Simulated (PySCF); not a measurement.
Electrostatic solvation of a mixed set.

All values: PBE0/pcSseg-1 (PySCF, non-relativistic), each on one gas-phase PBE0-D3(BJ)/def2-SVP geometry that isn't relaxed in the solvent. The solvent is an IEF-PCM continuum (cavity from Bondi-type radii × 1.2). Only the electrostatic response of the medium enters. Spin–orbit coupling is left out although an atom past zinc is present.

Question: Order them by E(solvent) − E(gas) in chloroform (ε = 4.711), most negative first (kJ/mol).
A. `[CH:1]1=[CH:2][Se:3][C@H:4]([CH:5]2[CH2:6][CH2:7]2)[CH2:8]1` with Se3–C4–C5–C6 85°, C1–C2–Se3–C4 13°, C2–Se3–C4–C5 98°, C4–C5–C6–C7 109°, Se3–C4–C8–C1 31°
B. `[F:1][S:2][S:3][F:4]` with F1–S2–S3–F4 -89°
C. `[CH2:1]=[C:2]([F:3])[S:4][CH3:5]` with C1–C2–S4–C5 -142°
D. `[CH3:1][C:2](=[S:3])[CH2:4][F:5]` with C1–C2–C4–F5 -1°
E. `c1c[cH+]1`

Answer: E (-217.8), D (-12.7), A (-11.6), C (-9.2), B (-7.7).

| SMILES | charge | ΔE (kJ/mol) | polarisation term (kJ/mol) | HOMO shift (eV) | dipole gas (D) | dipole solvent (D) | atoms |
| --- | --- | --- | --- | --- | --- | --- | --- |
| c1c[cH+]1 | 1 | -217.8 | -217.8 | +4.43 | – | – | 6 |
| CC(=S)CF | 0 | -12.7 | -14.3 | -0.05 | 1.11 | 1.62 | 10 |
| C1=C[Se][C@H](C2CC2)C1 | 0 | -11.6 | -12.7 | -0.09 | 1.58 | 2.10 | 18 |
| C=C(F)SC | 0 | -9.2 | -9.9 | -0.01 | 1.14 | 1.35 | 10 |
| FSSF | 0 | -7.7 | -8.3 | +0.16 | 1.71 | 1.97 | 4 |

The ion comes first with 217.8 kJ/mol, the neutral species gain 12.7 at most. The polarisation term is half the interaction of the solute with the induced surface charges. No dipole is given for ions, as it depends on the origin.

Cost: 10 timed runs behind this (PBE0/pcSseg-1 NMR shielding; inputs of 4 to 18 atoms) needed 1.6 s to 2.6 min of wall time each (median 9.9 s), on one thread of Arm Neoverse V2 (where recorded). Some hosts were shared with other jobs, which can slow a run.
